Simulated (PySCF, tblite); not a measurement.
Compound: C₆H₁₃NOSi.
SMILES with atom numbers: `[CH3:1]/[N:2]=[CH:3]\[C@H:4]([CH3:5])[C:6](=[O:7])[CH2:8][SiH3:9]` (hydrogens: H10, H11, H12 on C1; H13 on C3; H14 on C4; H15, H16, H17 on C5; H18, H19 on C8; H20, H21, H22 on Si9)

Geometry (GFN2-xTB, Å), atoms numbered from 1 in this order:
```
atom  x, y, z in Å
C1     1.8995    1.0982    1.5796
N2     1.5905    1.4734    0.2365
C3     1.0211    0.7486   -0.6103
C4     0.5089   -0.6722   -0.5115
C5     1.3413   -1.5515   -1.4506
C6    -0.9420   -0.6374   -0.9752
O7    -1.2238   -0.4676   -2.1393
C8    -1.9706   -0.7360    0.0932
Si9   -2.3678    1.0249    0.7449
H10    1.6149    0.0815    1.8714
H11    1.4081    1.8126    2.2427
H12    2.9764    1.2185    1.7098
H13    0.8770    1.1899   -1.5926
H14    0.5731   -1.0454    0.5126
H15    1.0351   -2.5921   -1.3596
H16    1.1869   -1.2333   -2.4789
H17    2.3996   -1.4734   -1.2101
H18   -1.6415   -1.3710    0.9128
H19   -2.8857   -1.1477   -0.3316
H20   -1.2000    1.5430    1.4560
H21   -2.7255    1.8816   -0.3794
H22   -3.4859    0.8746    1.6787
```

Jobs on this species (22 atoms, 78 electrons) with PySCF (density fitting) and tblite. Hardware of each: Intel Xeon 6975P-C, one thread (shared host). Times come from a shared host and carry two figures at best.

All jobs:

```csv
level and settings,work,basis functions,SCF cycles,wall time
GFN2-xTB,Hessian by finite differences,–,–,–
GFN2-xTB,L-BFGS relaxation,–,–,–
PBE0/pcSseg-1,"shieldings, charges and field gradients, density and orbital grids written",225,15,41 s
```
